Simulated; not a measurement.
`O=CO[SiH2][SiH2]O` + `[SiH3]C[SeH]` → `O=CC([SiH3])[SeH]` + `O[SiH2][SiH2]O`  (formal exchange of groups at a C–O bond)

Gas-phase electronic energies from the program, PBE0-D4/def2-TZVP geometries. CBS: MP2 limit from def2 TZ/QZ plus the TZ coupled-cluster correction, frozen cores. For Se outer-core shells are correlated without core-valence functions, which leaves a few kJ/mol of doubt a bond. Scalar relativity is left out up to krypton. One conformer a species, not always the lowest.

| species | MP2/CBS(def2) energy (Eh) |
| --- | --- |
| `O=CO[SiH2][SiH2]O` | -845.33912 |
| `[SiH3]C[SeH]` | -2731.37220 |
| `O=CC([SiH3])[SeH]` | -2844.56698 |
| `O[SiH2][SiH2]O` | -732.12750 |

(1) Work out ΔE.

Largest T1 diagnostic among the species: 0.015.

Answers

(1) ΔE = (-2844.56698) + (-732.12750) − (-845.33912) − (-2731.37220) = 0.01684 Eh = +10.6 kcal/mol. CCSD(T)/CBS gives +11.9 kcal/mol.

In def2-TZVPP, CCSD(T) changes the Hartree–Fock value by −4.2 kcal/mol (the triples alone add −0.2 kcal/mol) and MP2 changes it by −5.6 kcal/mol.

Wall-clock times of runs on species here: PBE0-D4/def2-TZVP vibrational analysis (2 runs), 2.4 to 3 min each. They ran on 2 threads of Arm Neoverse V1 (where recorded). Some shared hosts; development build.
